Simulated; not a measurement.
The numbers below are computed, except where a source is named.
Question: Po65+, configuration [Ar] 3d1. Code: a radial shooting solver on a logarithmic mesh with Libxc functionals. Model: non-relativistic Kohn-Sham, LDA (Slater exchange, Perdew-Wang correlation), spin-unpolarised, spherical densities, point nucleus; relativity is left out, which matters for an element this heavy. Some entries of the table are withheld. Estimate them.

orbital  occ.  eigenvalue (Ry)  <r^2> (bohr^2)
1s          2              (1)       0.0004339
2s          2        -1392.799        0.006582
2p          6        -1359.442        0.004838
3s          2        -559.7258             (2)
3p          6        -546.3085         0.03234
3d          1        -524.7523         0.02381

Answer: 
(1) 1s eigenvalue (Ry): -6471.750
(2) 3s <r^2> (bohr^2): 0.03588

The calculation behind this took 0.05 s of wall time on one thread (processor not recorded).
